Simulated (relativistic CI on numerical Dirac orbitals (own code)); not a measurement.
Radial Dirac CI calculation of At9+: levels, rates and radial parameters.

Command:

```sh
python run_levels.py task.json out
```

Input:

```
atom At  Z=85  charge=9  electrons=76
nucleus A=210  rms_radius_fm=5.5391
hamiltonian dirac-coulomb  breit=on  qed=on  c_scale=1
orbitals kli  potential=per-configuration
slater_scale 1
correlation none
mixing on
configurations
  [Xe] 4f14 5d8
  [Xe] 4f14 5d7 6s
  [Xe] 4f14 5d7 5f
  [Kr] 4d10 4f14 5s2 5p5 5d9
  [Xe] 4f14 5d6 6s2
  [Xe] 4f14 5d7 6p
  [Xe] 4f14 5d6 5f2
  [Xe] 4f14 5d7 5g
  [Xe] 4f14 5d6 6s 6p
  [Kr] 4d10 4f14 5s2 5p4 5d10
  [Xe] 4f14 5d6 5f 6s
  [Xe] 4f14 5d7 6d
  [Xe] 4f14 5d6 6p2
  [Kr] 4d10 4f14 5s 5p6 5d9
  [Kr] 4d10 4f14 5s2 5p5 5d8 5f
  [Xe] 4f14 5d7 7s
  [Xe] 4f14 5d6 5f 6p
  [Xe] 4f14 5d6 5g2
  [Xe] 4f14 5d7 7p
  [Xe] 4f14 5d7 6f
end
```

Hardware: one thread of Neoverse-V2, on a shared host. Rates were computed among at most 500 levels.

(1) How large is the problem, and how long does it take?

## Answers

(1) 9962 determinants at the lowest M give 9962 levels; 173 SCF iterations in all; about 24 s of CPU and 0.57 GiB at the peak.
